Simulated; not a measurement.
Species: GeHSI, charge 0, singlet. GeHSI (SMILES [SH][Ge][I]).
B3LYP-D3(BJ)/def2-TZVP minimum from the program:
```
Ge
S 1 2.2512
H 2 1.3474 1 93.51
I 1 2.5903 2 96.45 3 -180.00
```

Total energies in hartree. Open shells are spin-unrestricted; no spin-orbit coupling. Cores are frozen in correlated methods (noble-gas shells, and filled d and f shells in the p block). Past Kr the def2 sets carry scalar-relativistic core potentials. Where a partner has so few electrons that a lower coupled-cluster level is exact, that level stands in. Spin-orbit terms, left out, reach several kcal/mol for Br and I, and more for heavier atoms.

```tsv
species	HF/def2-TZVPP	CCSD(T)/def2-TZVPP	HF/def2-QZVPP	CCSD(T)/def2-QZVPP	CCSDT(Q)/def2-TZVPP
1: GeHSI (SMILES [SH][Ge][I])	-2770.22519	-2770.69134	-2770.27955	-2770.78801	-2770.69421
2: Ge (triplet)	-2075.32100	-2075.38759	-2075.36298	-2075.43218	-2075.38813
3: I (doublet)	-296.65857	-296.79430	-296.65973	-296.81374	-296.79495
4: S (triplet)	-397.50200	-397.64674	-397.51300	-397.66869	-397.64766
5: H (doublet)	-0.49981	-0.49981	-0.49998	-0.49998	-0.49981
```

Problem. Work out the atomisation energy (electronic, to ground-state atoms) in kcal/mol: take Hartree-Fock from def2-QZVPP, extrapolate the CCSD(T) correlation energy as X^-3 (X = 3, 4), and add CCSDT(Q) - CCSD(T) in def2-TZVPP. 1 hartree = 627.51 kcal/mol.

Solution. 
Species 1: correlation (64·(-0.50846) - 27·(-0.46615))/37 = -0.53933; step -0.00287; E1 = -2770.27955 + (-0.53933) + (-0.00287) = -2770.82175
Species 2: correlation (64·(-0.06920) - 27·(-0.06659))/37 = -0.07110; step -0.00054; E2 = -2075.36298 + (-0.07110) + (-0.00054) = -2075.43462
Species 3: correlation (64·(-0.15401) - 27·(-0.13573))/37 = -0.16735; step -0.00065; E3 = -296.65973 + (-0.16735) + (-0.00065) = -296.82773
Species 4: correlation (64·(-0.15569) - 27·(-0.14474))/37 = -0.16368; step -0.00092; E4 = -397.51300 + (-0.16368) + (-0.00092) = -397.67760
Species 5: correlation (64·(0.00000) - 27·(0.00000))/37 = 0.00000; step +0.00000; E5 = -0.49998 + (0.00000) + (+0.00000) = -0.49998
-1·E1 +1·E2 +1·E3 +1·E4 +1·E5 = 0.38182 hartree = 239.6 kcal/mol.
